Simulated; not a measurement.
Reaction (ligand exchange at the Al–C bond): `N=[CH][AlH][NH2]` + HCl → `[NH2][AlH][Cl]` + `C=N`

Calculated with an electronic-structure code (gas phase, PBE0-D4/def2-TZVP geometries, no zero-point term in ΔE). CCSD(T)/CBS is the MP2 limit (def2-TZVPP, def2-QZVPP) plus CCSD(T) − MP2 in def2-TZVPP, frozen cores. This one scheme is used for every species. DFT in def2-TZVPP. HSE06 is defined as in plane-wave codes. Each species was taken in one conformer, which may not be the lowest.

`N=[CH][AlH][NH2]`:

Z-matrix (Å, degrees):
```
C
Al 1 1.974
N 1 1.277 2 114.9
H 1 1.104 2 124.7 3 179.9
N 2 1.769 1 117.9 3 -179.4
H 2 1.578 1 122.8 3 0.5
H 3 1.025 1 112.3 2 179.9
H 5 1.008 2 124.5 1 179.9
H 5 1.007 2 125.6 1 -0.0
```

HCl:

```xyz
2

Cl   -0.638    0.003    0.038
H     0.638   -0.003   -0.038
```

`[NH2][AlH][Cl]`:

```xyz
6

N     0.673    0.239   -0.687
Al   -0.408   -0.170    0.635
Cl   -2.409   -0.584    0.158
H     1.650    0.455   -0.575
H     0.407    0.290   -1.656
H     0.088   -0.229    2.124
```

`C=N`:

Cartesian coordinates in Å:
```
C 0.003 -0.142 -0.363
N 0.048 -0.272 0.890
H -0.097 0.814 -0.892
H 0.067 -1.035 -0.988
H -0.021 0.635 1.354
```

| level | ΔE (kcal/mol) | difference from CCSD(T)/CBS |
| --- | --- | --- |
| revPBE-D4 | -40.4 | 2.2 |
| r2SCANh-D4 | -43.9 | -1.3 |
| BHLYP-D4 | -44.3 | -1.7 |
| PBE | -40.9 | 1.7 |
| revPBE | -41.0 | 1.6 |
| BLYP | -41.3 | 1.3 |
| r2SCAN | -43.7 | -1.1 |
| r2SCAN0 | -44.4 | -1.8 |
| HSE06 | -42.6 | 0.0 |
| LC-ωPBE | -43.0 | -0.4 |
| RPA@PBE/def2-TZVPP | -40.4 | 2.2 |
| HF/def2-SVP | -47.1 | -4.5 |
| MP2/def2-SVP | -43.8 | -1.2 |
| HF/def2-TZVPP | -46.8 | -4.2 |
| SCS-MP2/def2-TZVPP | -43.1 | -0.5 |
| CCSD(T)/def2-TZVPP | -42.1 | 0.5 |
| CCSD(T)/CBS | -42.6 | 0 |

Largest T1 diagnostic among the species: 0.012.

Leaving LDA and LC-ωPBE aside and taking each functional with its dispersion term where it has one, the values, not all of them listed here, spread over 3.9 kcal/mol, from r2SCAN0-D4 to revPBE-D4. From r2SCAN to r2SCAN0 (25 % exact exchange), in def2-TZVPP and without D4, ΔE moves by −0.8 kcal/mol. In def2-TZVPP, CCSD(T) changes the Hartree–Fock value by +4.7 kcal/mol (the triples alone add +0.6 kcal/mol) and MP2 changes it by +3.4 kcal/mol.

CCSD(T)/CBS has its own doubt, a few kJ/mol and more with outer-core shells, so smaller differences from it don't rank the levels.

Wall-clock times of runs on species here (2 to 9 atoms): CCSD(T)/def2-SVP single point (4 runs), 0.1 to 2.1 s each; PBE-D4/def2-TZVPP single point (4 runs), 0.25 to 2 s each; LC-wPBE/def2-TZVPP single point, 2.1 s; r2SCAN0-D4/def2-TZVPP single point (4 runs), 0.55 to 4 s each; CCSD(T)/def2-QZVPP single point (2 runs), 0.95 to 21 s each; PBE0-D4/def2-TZVP vibrational analysis (4 runs), 1.5 to 90 s each. They ran on 2 threads of Arm Neoverse V2 (where recorded). Some hosts were shared, so the times are rough. The program was a development build.
